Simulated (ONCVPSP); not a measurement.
# vanadium (V): ONCV pseudisation with PBE, scalar-relativistic reference atom.

ONCVPSP 4.0.1 input, shortened (lines: element, Z, core and valence counts, functional; n l f; lmax; l rc ep ncon nbas qcut; lloc lpopt rc5 dvloc0; l nproj debl; icmod fcfact rcfact), PBE, scalar-relativistic:

```
  V 23.00    3    4        4      upf
    1    0    2.00
    2    0    2.00
    2    1    6.00
    3    0    2.00
    3    1    6.00
    3    2    3.00
    4    0    2.00
    2
    0    1.85    0.00    4    8    6.10
    1    1.35    0.00    4    7    8.00
    2    1.75    0.00    4    8    7.40
    4    5    0.95    3.00
    0    2    0.40
    1    1    2.20
    2    2    2.20
    3    5.75    1.15
```

All-electron outer shells of the reference configuration (PBE, scalar-relativistic, ld1.x):

| shell | level (eV) | outermost node (bohr) | outermost maximum (bohr) |
| --- | --- | --- | --- |
| 2p | -503.16 | – | 0.21 |
| 3s | -70.24 | 0.38 | 0.82 |
| 3p | -44.04 | 0.35 | 0.84 |
| 3d | -5.16 | – | 0.90 |
| 4s | -4.70 | 1.17 | 2.76 |

What the tests gave:

```
Cutoffs needed             : 25 Ha and 48 Ha (the cutoffs (Ha) at which the residual kinetic energy of the hardest occupied pseudo-wave falls to 1 and 0.1 mHa per electron)
Ghost test                 : no bound ghost flagged; no localised positive-energy state flagged
Configuration tests        : 1 of 4 tests not solved or not reliable
rms error of d²Exc/dni dnj : 2.76 mHa without and 1.06 mHa with the model core
```

Generation and tests took about 2.4 s on one core of a shared server CPU.
